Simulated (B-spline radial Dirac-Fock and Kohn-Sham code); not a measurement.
Es²¹⁺: scattering cross sections and density moments

System: einsteinium as Es²¹⁺ in the configuration [Xe] 4f14 5d10.

The run's input, task.json:

```json
{"items": [{
  "Z": 99,
  "q": 21,
  "cfg": [[1, 0, 2], [2, 0, 2], [2, 1, 6], [3, 0, 2], [3, 1, 6], [3, 2, 10], [4, 0, 2], [4, 1, 6], [4, 2, 10], [4, 3, 14], [5, 0, 2], [5, 1, 6], [5, 2, 10]],
  "A": 252,
  "rrms": 5.8505,
  "do": ["scatter"],
  "s": [0.0, 0.04, 0.05, 0.07, 0.08, 0.1, 0.13, 0.16, 0.2, 0.25, 0.31, 0.38, 0.48, 0.59, 0.74, 0.92, 1.15, 1.43, 1.79, 2.23, 2.78, 3.46, 4.32],
  "pz": [0, 0.1, 0.2, 0.3, 0.4, 0.5, 0.6, 0.8, 1.0, 1.2, 1.4, 1.6, 1.8, 2.0, 2.5, 3.0, 4.0, 5.0, 7.0, 10.0, 15.0, 20.0, 30.0, 40.0, 60.0, 100.0],
  "hv_scatter": [2000, 5000, 10000, 17479.3, 50000, 100000, 500000, 1000000]
}]}
```

Run with: `python xray_run.py task.json out`

These are calculated numbers from a radial B-spline solver; the model is Dirac-Fock densities.

* Sum of ⟨r⟩: 24.56 bohr
* Sum of ⟨r²⟩: 12.80 bohr²
* Sum of ⟨1/r⟩: 884.89 per bohr
* Langevin diamagnetic susceptibility: -10.1 × 10⁻⁶ cm³/mol
* Lamb shielding (α²/3)Σ⟨1/r⟩: 15710 ppm

Coherent scattering is the Thomson cross section weighted by f₀², without anomalous dispersion; incoherent scattering is Klein-Nishina weighted by S. The Lamb formula is the non-relativistic shielding expression. Electron correlation is left out. A dash stands where the photon energy is too low for the impulse approximation behind that column.

```
hν (keV)  coherent (b)  incoherent (b)  incoherent per electron (b)
       2          3924               –                            –
       5          3389           3.201                       0.0410
      10          2343           8.189                        0.105
 17.4793          1405           14.46                        0.185
      50         357.3           26.41                        0.339
     100         119.0           29.83                        0.382
     500         6.836           21.66                        0.278
    1000         1.827           16.20                        0.208
```

Incoherent scattering overtakes coherent scattering between 100 and 500 keV.
